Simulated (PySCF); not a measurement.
Someone meant to run PySCF with PBE0/def2-SVP, IEF-PCM(water) on Cl2Hg, charge -1, doublet, geometry from GFN2-xTB (such geometries of metal compounds can be far from the true shape) (a state made from the parent by changing its charge; the spin is typed, not shown lowest) (core potentials on Hg).

Input for PySCF:
```python
from pyscf import gto, scf, dft, solvent

mol = gto.M(
    atom='''
Hg    0.18859074   -0.33720194    0.12592104
Cl    1.39451115    1.19100429   -1.98472593
Cl   -2.28199700    0.39582835    1.39215633
''',
    basis='def2-svp',
    ecp={'Hg': 'def2-svp'},
    charge=-1,
    spin=1,
    verbose=4,
)

mf = dft.UKS(mol)
mf.xc = 'pbe0'
mf = mf.PCM()
mf.with_solvent.method = 'IEF-PCM'
mf.with_solvent.eps = 1.78
mf.kernel()
```

It wrote (shortened):

```
PySCF version 2.14.0

[INPUT] verbose = 4
[INPUT] num. atoms = 3
[INPUT] num. electrons = 55
[INPUT] charge = -1
[INPUT] spin (= nelec alpha-beta = 2S) = 1
[INPUT] symmetry False subgroup None
[INPUT] Mole.unit = angstrom
[INPUT] Symbol           X                Y                Z      unit          X                Y                Z       unit  Magmom
[INPUT]  1 Hg     0.188590740000  -0.337201940000   0.125921040000 AA    0.356384848229  -0.637219315272   0.237956278920 Bohr   0.0
[INPUT]  2 Cl     1.394511150000   1.191004290000  -1.984725930000 AA    2.635244151152   2.250671921282  -3.750588440023 Bohr   0.0
[INPUT]  3 Cl    -2.281997000000   0.395828350000   1.392156330000 AA   -4.312349347079   0.748007173838   2.630794186280 Bohr   0.0

nuclear repulsion = 155.576299300418
number of shells = 28
number of NR pGTOs = 129
number of NR cGTOs = 68
basis = def2-svp
ecp = {'Hg': 'def2-svp'}

******** <class 'pyscf.solvent._attach_solvent.PCMUKS'> ********
method = PCMUKS
initial guess = minao
damping factor = 0
level_shift factor = 0
DIIS = <class 'pyscf.scf.diis.CDIIS'>
diis_start_cycle = 1
diis_space = 8
diis_damp = 0
SCF conv_tol = 1e-09
SCF conv_tol_grad = None
SCF max_cycles = 50
direct_scf = True
direct_scf_tol = 1e-13
number electrons alpha = 28  beta = 27
XC library pyscf.dft.libxc version 7.1.2
    S. Lehtola, C. Steigemann, M. J. T. Oliveira, and M. A. L. Marques,  SoftwareX 7, 1–5 (2018)
XC functionals = pbe0
    C. Adamo and V. Barone,  J. Chem. Phys. 110, 6158 (1999)
    M. Ernzerhof and G. E. Scuseria,  J. Chem. Phys. 110, 5029 (1999)
radial grids:
    Treutler-Ahlrichs [JCP 102, 346 (1995); DOI:10.1063/1.469408] (M4) radial grids

becke partition: Becke, JCP 88, 2547 (1988); DOI:10.1063/1.454033
pruning grids: <function nwchem_prune>
grids dens level: 3
symmetrized grids: False
atomic radii adjust function: <function treutler_atomic_radii_adjust>
small_rho_cutoff = 0
******** <class 'pyscf.solvent.pcm.PCM'> (In testing) ********

WARN: PCM is an experimental feature. It is still in testing.
Features and APIs may be changed in the future.

lebedev_order = 29 (302 grids per sphere)
eps = 1.78
frozen = False
Set gradient conv threshold to 3.16228e-05
tot grids = 61504
PCM E_diel = -0.1395715245598
Solvent Energy = -0.1395715245598
init E= -1061.50831887274

PCM E_diel = -0.0414501025883546
Solvent Energy = -0.0414501025883546
cycle= 1 E= -1072.69698196904  delta_E= -11.2  |g|= 1.16  |ddm|=   11
PCM E_diel = -0.0577613179646613
Solvent Energy = -0.0577613179646613
cycle= 2 E= -1071.338462562  delta_E= 1.36  |g|=  2.2  |ddm|= 4.76
PCM E_diel = -0.0368427336689294
Solvent Energy = -0.0368427336689294
cycle= 3 E= -1073.41772364722  delta_E= -2.08  |g|= 0.103  |ddm|= 2.47
PCM E_diel = -0.0389041488950804
Solvent Energy = -0.0389041488950804
cycle= 4 E= -1073.42373609267  delta_E= -0.00601  |g|= 0.078  |ddm|= 0.379
PCM E_diel = -0.0380832130603769
Solvent Energy = -0.0380832130603769
cycle= 5 E= -1073.42731969008  delta_E= -0.00358  |g|= 0.0109  |ddm|= 0.113
PCM E_diel = -0.0383575330988227
Solvent Energy = -0.0383575330988227
cycle= 6 E= -1073.42760358718  delta_E= -0.000284  |g|= 0.00702  |ddm|= 0.0499
PCM E_diel = -0.0383165554907239
Solvent Energy = -0.0383165554907239
cycle= 7 E= -1073.42770933698  delta_E= -0.000106  |g|= 0.00204  |ddm|= 0.0339
PCM E_diel = -0.0383655657711563
Solvent Energy = -0.0383655657711563
cycle= 8 E= -1073.42772541425  delta_E= -1.61e-05  |g|= 0.000908  |ddm|= 0.0156
PCM E_diel = -0.0383705361853575
Solvent Energy = -0.0383705361853575
cycle= 9 E= -1073.42772689975  delta_E= -1.49e-06  |g|= 0.00024  |ddm|= 0.00428
PCM E_diel = -0.0383711450028598
Solvent Energy = -0.0383711450028598
cycle= 10 E= -1073.42772703665  delta_E= -1.37e-07  |g|= 9.21e-05  |ddm|= 0.00155
PCM E_diel = -0.0383711064763081
Solvent Energy = -0.0383711064763081
cycle= 11 E= -1073.42772704149  delta_E= -4.84e-09  |g|= 6.84e-05  |ddm|= 0.00028
PCM E_diel = -0.0383710721333488
Solvent Energy = -0.0383710721333488
cycle= 12 E= -1073.42772704512  delta_E= -3.64e-09  |g|= 7.08e-06  |ddm|= 0.000144
PCM E_diel = -0.0383710927636497
Solvent Energy = -0.0383710927636497
cycle= 13 E= -1073.42772704526  delta_E= -1.4e-10  |g|= 2.4e-06  |ddm|= 4.22e-05
PCM E_diel = -0.0383710410271166
Solvent Energy = -0.0383710410271166
Extra cycle  E= -1073.42772704526  delta_E= -2.73e-12  |g|= 2.24e-06  |ddm|= 9.15e-06
converged SCF energy = -1073.42772704526  <S^2> = 0.75508072  2S+1 = 2.0050743
```

Task: Why isn't this the intended calculation, and what should change?

Result: The optical dielectric constant of water was typed for the static one. The run ends without an error, but with the wrong result: -1073.42773 Eh against -1073.47921 Eh for the correct input (32.31 kcal/mol). Signs: the log shows eps = 1.78, and the solvent energy is -0.0384 Eh in place of -0.0948 Eh. Mend: 78.3553.
```diff
 mf.with_solvent.method = 'IEF-PCM'
-mf.with_solvent.eps = 1.78
+mf.with_solvent.eps = 78.3553
 mf.kernel()
```
